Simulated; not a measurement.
Results of a calculation; reference values are marked as such.
All-electron atom: Db13+ in [Rn] 5f6. Level of theory: scalar-relativistic Kohn-Sham, BP86, spin-polarised, spherical densities, finite nucleus; open shells are filled with parallel spins first (spin-orbit coupling, left out, can overturn this in heavy ions); Fermi nuclear charge, rms radius 5.96 fm (estimated from 0.836 A^(1/3) + 0.57 fm) (a radial shooting solver on a logarithmic mesh with Libxc functionals).

Normalised radial functions P(r) = r R(r), r in bohr:

```
   r/bohr * 6s down (the largest magnitude, 1.25, reaches the edge; | marks zero)
 0.001967                             |   *
 0.002272                             |   *
 0.002603                             |   *
 0.003006                             |   *
 0.003472                             |   *
 0.003977                             |   *
 0.004593                             |   *
 0.005305                             |   *
 0.006127                             |  *
 0.007019                             |  *
 0.008106                             | *
 0.009362                             | *
  0.01073                             |*
  0.01239                             *
  0.01431                           * |
  0.01639                          *  |
  0.01893                         *   |
  0.02186                        *    |
  0.02525                       *     |
  0.02892                       *     |
   0.0334                       *     |
  0.03858                         *   |
   0.0442                           * |
  0.05104                             *
  0.05895                             |  *
  0.06753                             |     *
  0.07799                             |       *
  0.09007                             |       *
    0.104                             |      *
   0.1192                             |  *
   0.1376                           * |
    0.159                      *      |
   0.1821                  *          |
   0.2103                  *          |
   0.2429                     *       |
   0.2783                            *|
   0.3214                             |      *
   0.3712                             |             *
   0.4286                             |               *
   0.4911                             |           *
   0.5672                             |  *
    0.655                     *       |
   0.7504          *                  |
   0.8667   *                         |
    1.001  *                          |
    1.147     *                       |
    1.324           *                 |
    1.529                  *          |
    1.766                       *     |
    2.024                          *  |
    2.337                            *|
    2.699                             *
    3.092                             *
    3.571                             *
```

6s down: eigenvalue -306.36 eV, 5 radial nodes at r = 0.0118, 0.0505, 0.131, 0.284, 0.591 bohr, <r> = 1.00 bohr, 90 % of the charge inside 1.39 bohr.

The run behind this needed 0.3 s of wall time on one thread of Arm Neoverse V2. The host was shared with other jobs.
